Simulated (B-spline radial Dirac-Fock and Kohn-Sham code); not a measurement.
**Rf³⁺: L3-M23M23 lines in intermediate coupling**

System: rutherfordium as Rf³⁺ in the configuration [Rn] 5f14 7s1 (predicted ground configuration).

Method: multi-electron Dirac-Fock with separately optimised hole states, Breit and Lamb-shift corrections added in first order. Computed with a radial finite-basis atomic code. The two-hole levels come from diagonalising the Coulomb interaction among the jj configurations; intensities are independent-particle Coulomb rates. Kinetic energies are from the vacuum level. No correlation. Open outer shells are spectators and are not coupled to the holes.

| kinetic energy (eV) | J | leading jj holes (weight) | leading LS term (weight) | intensity (%) |
| --- | --- | --- | --- | --- |
| 7241.5 | 0 | M2M2 (1.00) | ³P0 (0.66) | 0.1 |
| 8961.8 | 2 | M2M3 (1.00) | ¹D2 (0.67) | 34.6 |
| 8975.7 | 1 | M2M3 (1.00) | ³P1 (1.00) | 15.0 |
| 10650.1 | 0 | M3M3 (1.00) | ¹S0 (0.66) | 11.9 |
| 10678.7 | 2 | M3M3 (1.00) | ³P2 (0.67) | 38.3 |

The strongest line, by its leading LS label ³P2, lies at 10678.7 eV. The mean weight of the leading component is 1.00 in jj and 0.73 in LS coupling, so jj labels describe these levels better.
